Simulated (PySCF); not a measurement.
PySCF input file for H3OSi, SMILES [OH+]=[SiH2], charge +1, PBE/def2-TZVPD. The structure is a stationary point at r2SCAN-D4/def2-TZVP. The isomer is the one that the SMILES or the coordinates give; other isomers of the formula were not compared.

```python
import numpy as np
from pyscf import gto, scf, dft, lo
from pyscf.data import radii
from pyscf.prop.polarizability import rks as pol

mol = gto.M(
    atom='''
    O     0.10638743    1.02822973    0.00000000
    Si   -0.01464483   -0.53600860    0.00000000
    H    -0.59330837    1.69776209    0.00000000
    H    -1.32941843   -1.19379398    0.00000000
    H     1.27665493   -1.22568558    0.00000000
    ''',
    basis='def2-TZVPD',
    charge=1,
    spin=0,
    symmetry=True,
    max_memory=1600,
    verbose=4,
)
mf = dft.RKS(mol, xc='pbe').density_fit(auxbasis='def2-universal-jkfit')
mf.grids.level = 3
mf.conv_tol = 1e-10
mf.max_cycle = 100
mf.kernel()
mf.analyze()

# [left out here: the lines that compute and print the populations, bond orders and multipoles]
```

Output:

```
[...]
HOMO (A') = -0.560408672234878  LUMO (A") = -0.361243085645448  gap/eV = 5.41957
cycle= 8 E= -366.041967598515  delta_E= -5.33e-08  |g|= 7.75e-05  |ddm|= 0.000488
HOMO (A') = -0.560402072660828  LUMO (A") = -0.361237469015913  gap/eV = 5.41954
cycle= 9 E= -366.041967600371  delta_E= -1.86e-09  |g|= 1.71e-05  |ddm|= 7.24e-05
HOMO (A') = -0.560402756346207  LUMO (A") = -0.361236914677833  gap/eV = 5.41958
cycle= 10 E= -366.041967600444  delta_E= -7.31e-11  |g|= 3.93e-06  |ddm|= 1.67e-05
HOMO (A') = -0.560402913749478  LUMO (A") = -0.361237103564279  gap/eV = 5.41958
Extra cycle  E= -366.041967600444  delta_E= 2.27e-13  |g|= 4.78e-06  |ddm|= 8.83e-06
converged SCF energy = -366.041967600444
**** SCF Summaries ****
Total Energy =                        -366.041967600443911
Nuclear Repulsion Energy =              59.258396322988041
One-electron Energy =                 -617.287155138511025
Two-electron Energy =                  191.986791215079052
Two-electron Coulomb Energy =          222.118659519195063
DFT Exchange-Correlation Energy =      -30.131868304116001
HOMO-LUMO gap [eV] =                     5.419577742935490
Wave-function symmetry = A'
occupancy for each irrep:     A'   A"
                              10    2
**** MO energy ****
MO #1 (A' #1), energy= -65.7313021885145 occ= 2
MO #2 (A' #2), energy= -19.0416188397945 occ= 2
MO #3 (A' #3), energy= -5.37446546073449 occ= 2
MO #4 (A" #1), energy= -3.7920259137869 occ= 2
MO #5 (A' #4), energy= -3.7824582533574 occ= 2
MO #6 (A' #5), energy= -3.77935176351349 occ= 2
MO #7 (A' #6), energy= -1.20230117362355 occ= 2
MO #8 (A' #7), energy= -0.800660420225597 occ= 2
MO #9 (A' #8), energy= -0.686792912171192 occ= 2
MO #10 (A' #9), energy= -0.614617783170303 occ= 2
MO #11 (A" #2), energy= -0.588656461214535 occ= 2
MO #12 (A' #10), energy= -0.560402913749478 occ= 2
MO #13 (A" #3), energy= -0.361237103564279 occ= 0
MO #14 (A' #11), energy= -0.270602115113325 occ= 0
MO #15 (A' #12), energy= -0.244118889504447 occ= 0
MO #16 (A' #13), energy= -0.170684860787845 occ= 0
MO #17 (A' #14), energy= -0.152587262367711 occ= 0
MO #18 (A" #4), energy= -0.13824569862025 occ= 0
MO #19 (A' #15), energy= -0.135976736909938 occ= 0
MO #20 (A' #16), energy= -0.103159224367334 occ= 0
MO #21 (A" #5), energy= -0.0902839376951539 occ= 0
MO #22 (A" #6), energy= -0.0732242149845241 occ= 0
MO #23 (A' #17), energy= -0.056174075722601 occ= 0
MO #24 (A' #18), energy= -0.0350547393050744 occ= 0
MO #25 (A' #19), energy= -0.0277435829871718 occ= 0
MO #26 (A' #20), energy= -0.00151758206582233 occ= 0
MO #27 (A' #21), energy= 0.0212411610240999 occ= 0
MO #28 (A" #7), energy= 0.0221553357737845 occ= 0
MO #29 (A' #22), energy= 0.0271756604386676 occ= 0
MO #30 (A' #23), energy= 0.035331334827451 occ= 0
MO #31 (A" #8), energy= 0.040194126131226 occ= 0
MO #32 (A" #9), energy= 0.06880122887405 occ= 0
MO #33 (A" #10), energy= 0.0777518520932468 occ= 0
MO #34 (A' #24), energy= 0.0889096358311032 occ= 0
MO #35 (A' #25), energy= 0.0982410723945445 occ= 0
MO #36 (A' #26), energy= 0.111620200153832 occ= 0
MO #37 (A" #11), energy= 0.121915399539894 occ= 0
MO #38 (A" #12), energy= 0.150521969917643 occ= 0
MO #39 (A' #27), energy= 0.160597659689972 occ= 0
MO #40 (A' #28), energy= 0.173068519986572 occ= 0
MO #41 (A' #29), energy= 0.184914661794114 occ= 0
MO #42 (A' #30), energy= 0.225902479648055 occ= 0
MO #43 (A' #31), energy= 0.230611397281553 occ= 0
MO #44 (A' #32), energy= 0.247690523693025 occ= 0
MO #45 (A" #13), energy= 0.278888089383453 occ= 0
MO #46 (A' #33), energy= 0.288513468498485 occ= 0
MO #47 (A' #34), energy= 0.306167092365712 occ= 0
MO #48 (A" #14), energy= 0.357560484680253 occ= 0
MO #49 (A' #35), energy= 0.361311620681107 occ= 0
MO #50 (A' #36), energy= 0.405236930621453 occ= 0
MO #51 (A' #37), energy= 0.409869388771486 occ= 0
MO #52 (A' #38), energy= 0.451659272752736 occ= 0
MO #53 (A" #15), energy= 0.470474395676027 occ= 0
MO #54 (A' #39), energy= 0.574954814772866 occ= 0
MO #55 (A' #40), energy= 0.58999322352063 occ= 0
MO #56 (A' #41), energy= 0.670601190496924 occ= 0
MO #57 (A" #16), energy= 0.69984258678141 occ= 0
MO #58 (A" #17), energy= 0.741150849097589 occ= 0
MO #59 (A' #42), energy= 0.754919592873208 occ= 0
MO #60 (A" #18), energy= 0.778002910356641 occ= 0
MO #61 (A" #19), energy= 0.790928318732239 occ= 0
MO #62 (A' #43), energy= 0.807435054587627 occ= 0
MO #63 (A' #44), energy= 0.830978532886315 occ= 0
MO #64 (A' #45), energy= 0.861534586071153 occ= 0
MO #65 (A" #20), energy= 0.893382262358538 occ= 0
MO #66 (A' #46), energy= 0.894298204016171 occ= 0
MO #67 (A' #47), energy= 0.931501082672669 occ= 0
MO #68 (A' #48), energy= 1.04890985107323 occ= 0
MO #69 (A" #21), energy= 1.14582329052885 occ= 0
MO #70 (A' #49), energy= 1.18054961600667 occ= 0
MO #71 (A' #50), energy= 1.22465511415825 occ= 0
MO #72 (A" #22), energy= 1.31036649781274 occ= 0
MO #73 (A' #51), energy= 1.33642774862381 occ= 0
MO #74 (A' #52), energy= 1.40430065204249 occ= 0
MO #75 (A' #53), energy= 1.44229202240165 occ= 0
MO #76 (A" #23), energy= 1.55229454409673 occ= 0
MO #77 (A" #24), energy= 1.60707140007116 occ= 0
MO #78 (A' #54), energy= 1.63349154313051 occ= 0
MO #79 (A" #25), energy= 1.66433961101555 occ= 0
MO #80 (A' #55), energy= 1.75358295479158 occ= 0
MO #81 (A" #26), energy= 1.9254589934688 occ= 0
MO #82 (A' #56), energy= 1.96374912012734 occ= 0
MO #83 (A' #57), energy= 2.07485737480015 occ= 0
MO #84 (A' #58), energy= 2.14858754021568 occ= 0
MO #85 (A' #59), energy= 2.23644037325736 occ= 0
MO #86 (A' #60), energy= 2.39989868995858 occ= 0
MO #87 (A" #27), energy= 2.44734600295385 occ= 0
MO #88 (A' #61), energy= 2.51834353976414 occ= 0
MO #89 (A' #62), energy= 2.60337364923474 occ= 0
MO #90 (A' #63), energy= 2.64180029037383 occ= 0
MO #91 (A' #64), energy= 2.73421429264548 occ= 0
MO #92 (A' #65), energy= 3.26288104298566 occ= 0
MO #93 (A' #66), energy= 3.57653114198735 occ= 0
MO #94 (A" #28), energy= 4.74252710086078 occ= 0
MO #95 (A' #67), energy= 4.76672903128436 occ= 0
MO #96 (A" #29), energy= 4.84263683354631 occ= 0
MO #97 (A' #68), energy= 4.88116591541097 occ= 0
MO #98 (A" #30), energy= 5.02919748504435 occ= 0
MO #99 (A' #69), energy= 5.10685214643566 occ= 0
MO #100 (A" #31), energy= 5.69241195689145 occ= 0
MO #101 (A' #70), energy= 5.82586183388712 occ= 0
MO #102 (A' #71), energy= 5.95907367661732 occ= 0
MO #103 (A" #32), energy= 6.02204281061867 occ= 0
MO #104 (A' #72), energy= 6.1023157617989 occ= 0
MO #105 (A" #33), energy= 6.20119632129935 occ= 0
MO #106 (A' #73), energy= 6.21614020870551 occ= 0
MO #107 (A' #74), energy= 6.4921467212449 occ= 0
MO #108 (A' #75), energy= 6.69785137695514 occ= 0
MO #109 (A' #76), energy= 10.7939658688051 occ= 0
MO #110 (A' #77), energy= 43.1591838209908 occ= 0
 ** Mulliken pop on meta-lowdin orthogonal AOs  **
 ** Mulliken pop  **
pop of  0 O 1s            1.99993
pop of  0 O 2s            1.59748
pop of  0 O 3s            0.00150
pop of  0 O 4s            0.00128
pop of  0 O 5s            0.00036
pop of  0 O 6s            0.00020
pop of  0 O 2px           1.71544
pop of  0 O 2py           1.52465
pop of  0 O 2pz           1.71176
pop of  0 O 3px           0.00535
pop of  0 O 3py           0.00357
pop of  0 O 3pz           0.00006
pop of  0 O 4px           0.00182
pop of  0 O 4py           0.00085
pop of  0 O 4pz           0.00156
pop of  0 O 5px           0.00066
pop of  0 O 5py           0.00153
pop of  0 O 5pz           0.00104
pop of  0 O 3dxy          0.00370
pop of  0 O 3dyz          0.00210
pop of  0 O 3dz^2         0.00281
pop of  0 O 3dxz          0.00162
pop of  0 O 3dx2-y2       0.00463
pop of  0 O 4dxy          0.00064
pop of  0 O 4dyz          0.00041
pop of  0 O 4dz^2         0.00059
pop of  0 O 4dxz          0.00041
pop of  0 O 4dx2-y2       0.00094
pop of  0 O 5dxy          0.00063
pop of  0 O 5dyz          0.00007
pop of  0 O 5dz^2         0.00031
pop of  0 O 5dxz          0.00006
pop of  0 O 5dx2-y2       0.00028
pop of  0 O 4f-3          0.00047
pop of  0 O 4f-2          0.00003
pop of  0 O 4f-1          0.00033
pop of  0 O 4f+0          0.00020
pop of  0 O 4f+1          0.00019
pop of  0 O 4f+2          0.00013
pop of  0 O 4f+3          0.00042
pop of  1 Si 1s           1.99998
pop of  1 Si 2s           1.99954
pop of  1 Si 3s           1.08621
pop of  1 Si 4s           0.00887
pop of  1 Si 5s           0.00114
pop of  1 Si 6s           0.00032
pop of  1 Si 2px          1.99982
pop of  1 Si 2py          1.99980
pop of  1 Si 2pz          1.99974
pop of  1 Si 3px          0.89409
pop of  1 Si 3py          0.50379
pop of  1 Si 3pz          0.26045
pop of  1 Si 4px          0.02161
pop of  1 Si 4py          0.01197
pop of  1 Si 4pz          0.00509
pop of  1 Si 5px          0.00032
pop of  1 Si 5py          0.00334
pop of  1 Si 5pz          0.00013
pop of  1 Si 6px          0.00006
pop of  1 Si 6py          0.00031
pop of  1 Si 6pz          0.00002
pop of  1 Si 3dxy         0.01449
pop of  1 Si 3dyz         0.01079
pop of  1 Si 3dz^2        0.00250
pop of  1 Si 3dxz         0.00000
pop of  1 Si 3dx2-y2      0.00662
pop of  1 Si 4dxy         0.00611
pop of  1 Si 4dyz         0.00140
pop of  1 Si 4dz^2        0.00048
pop of  1 Si 4dxz         0.00004
pop of  1 Si 4dx2-y2      0.00187
pop of  1 Si 5dxy         0.00045
pop of  1 Si 5dyz         0.00021
pop of  1 Si 5dz^2        0.00034
pop of  1 Si 5dxz         0.00000
pop of  1 Si 5dx2-y2      0.00135
pop of  1 Si 4f-3         0.00144
pop of  1 Si 4f-2         0.00002
pop of  1 Si 4f-1         0.00005
pop of  1 Si 4f+0         0.00032
pop of  1 Si 4f+1         0.00064
pop of  1 Si 4f+2         0.00018
pop of  1 Si 4f+3         0.00023
pop of  2 H 1s            0.56543
pop of  2 H 2s            0.00680
pop of  2 H 3s            0.00711
pop of  2 H 2px           0.00121
pop of  2 H 2py           0.00159
pop of  2 H 2pz           0.00060
pop of  2 H 3px           0.00083
pop of  2 H 3py           0.00113
pop of  2 H 3pz           0.00025
pop of  3 H 1s            0.97836
pop of  3 H 2s            0.00910
pop of  3 H 3s            0.00091
pop of  3 H 2px           0.00541
pop of  3 H 2py           0.00175
pop of  3 H 2pz           0.00022
pop of  3 H 3px           0.00066
pop of  3 H 3py           0.00097
pop of  3 H 3pz           0.00041
pop of  4 H 1s            0.96082
pop of  4 H 2s            0.00988
pop of  4 H 3s            0.00064
pop of  4 H 2px           0.00530
pop of  4 H 2py           0.00184
pop of  4 H 2pz           0.00021
pop of  4 H 3px           0.00061
pop of  4 H 3py           0.00134
pop of  4 H 3pz           0.00047
 [note: PySCF takes these on meta-Lowdin orbitals]
 ** Mulliken atomic charges  **
charge of    0O =     -0.59003
charge of    1Si =      1.15387
charge of    2H =      0.41505
charge of    3H =      0.00221
charge of    4H =      0.01890

WARN: System has nonzero charge 1; the dipole moment is origin-dependent.
Location of origin: [0. 0. 0.]

Dipole moment(X, Y, Z, Debye): -1.33174, -1.31555,  0.00000
Mulliken charges [-0.2121  0.5511  0.3823  0.1322  0.1465] spin [0. 0. 0. 0. 0.]
lowdin charges [-0.1169  1.0116  0.1118 -0.0081  0.0016] spin [0. 0. 0. 0. 0.]
meta_lowdin charges [-0.59    1.1539  0.415   0.0022  0.0189] spin [0. 0. 0. 0. 0.]
IAO charges [-0.6472  1.2559  0.4361 -0.0324 -0.0125] spin [0. 0. 0. 0. 0.]
bond order O1-Si2: Mayer 1.579, Wiberg (Lowdin) 2.163
bond order O1-H3: Mayer 0.831, Wiberg (Lowdin) 1.147
bond order Si2-H3: Mayer 0.030, Wiberg (Lowdin) 0.185
bond order O1-H4: Mayer 0.036, Wiberg (Lowdin) 0.200
bond order Si2-H4: Mayer 0.891, Wiberg (Lowdin) 0.879
bond order O1-H5: Mayer 0.016, Wiberg (Lowdin) 0.209
bond order Si2-H5: Mayer 0.902, Wiberg (Lowdin) 0.872
bond order H4-H5: Mayer 0.040, Wiberg (Lowdin) 0.120
dipole / D [-1.3317 -1.3155  0.    ] traceless quadrupole (Buckingham) / D A [[-2.1803 -3.9459  0.    ]
 [-3.9459  4.8139  0.    ]
 [ 0.      0.     -2.6336]]
ESP charges [-0.4788  0.9616  0.4662  0.0031  0.0478]
Isotropic polarizability 24.440508755
Polarizability anisotropy 7.71940199766
```

The calculation finished and met its thresholds.

Cost: very roughly 13 core-seconds.
